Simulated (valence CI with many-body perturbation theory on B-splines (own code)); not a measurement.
Rf LXV: magnetic and hyperfine properties of the levels

Calculated by configuration interaction combined with many-body perturbation theory (CI+MBPT): four valence electrons over a frozen Dirac-Fock core [Kr], radial functions for each j: 9 s, 9 p, 10 d, 8 f, 5 g, 3 h, 1 i, with the one-electron correlation potential Σ1, the two-electron term Σ2, the three-electron term Σ3, Breit, model QED; selected CI, second order for the rest (own B-spline code, finite nucleus).

The last digits are not significant, and no measured levels were compared; by estimate large intervals hold to a few tenths of a per cent, small ones and those within an open d or f shell to about a per cent. The list stops below the first excitations out of the core. Only levels of the ground parity were solved; by the run's estimate the other parity begins above the list, which can be wrong where configurations are misplaced.

A/g_I is the dipole constant over the nuclear g factor μ/I (μ in nuclear magnetons, uniformly magnetised nucleus), B/Q the quadrupole constant per barn. Both hold the static response of the core; the bare values leave it out. Large factors of s and p1/2 electrons are usually good to 5 to 10 %; those of open d and f shells near neutrality can be off by tens of per cent, and small factors of p3/2, d and f electrons come from cancelling terms and can be off by a factor of two or in sign, in half-filled shells by more. B is blank for J = 1/2, where it vanishes, and for nearly pure S terms. Energies count from the lowest level. Levels with J = 0 are left out.

Levels are named by their leading jj configuration (3d3/2^4 stands for four electrons in 3d with j = 3/2), which in mixed levels can hold well under half, so a name can repeat and another be missing. Letters in brackets count levels of one name in rising energy.

```
                    Level  E (eV)      g  A/g_I (MHz)  A/g_I bare  B/Q (MHz/b)  B/Q bare
      (4d3/2^3 4d5/2) J=1  103.28  1.491       -16300      -12200        17600     16800
      (4d3/2^3 4d5/2) J=4  111.21  1.046        66300       66800        -2280     -3390
      (4d3/2^3 4d5/2) J=2  113.68  1.164        44500       46000        83900     81300
      (4d3/2^3 4d5/2) J=3  115.43  1.084        59900       60700        65800     63300
    (4d3/2^2 4d5/2^2) J=2  211.64  1.353         5390        8300        35000     33900
(4d3/2^2 4d5/2^2) J=4 [a]  214.41  1.127        51700       52900       -34600    -34200
(4d3/2^2 4d5/2^2) J=3 [a]  215.39  1.195        37800       39500        12600     12100
    (4d3/2^2 4d5/2^2) J=5  217.80  1.081        58700       59500        55300     53000
    (4d3/2^2 4d5/2^2) J=6  220.03  1.060        63400       64000        71900     68900
    (4d3/2^2 4d5/2^2) J=1  221.27  1.015        74400       74800        14600     13900
(4d3/2^2 4d5/2^2) J=3 [b]  222.50  1.032        70200       70600         9600      9240
(4d3/2^2 4d5/2^2) J=4 [b]  223.65  1.031        68000       68400        -8820     -8050
```

Timing: the run behind this took 91 s of wall time on one thread of Arm Neoverse V2. The host was shared with other jobs.
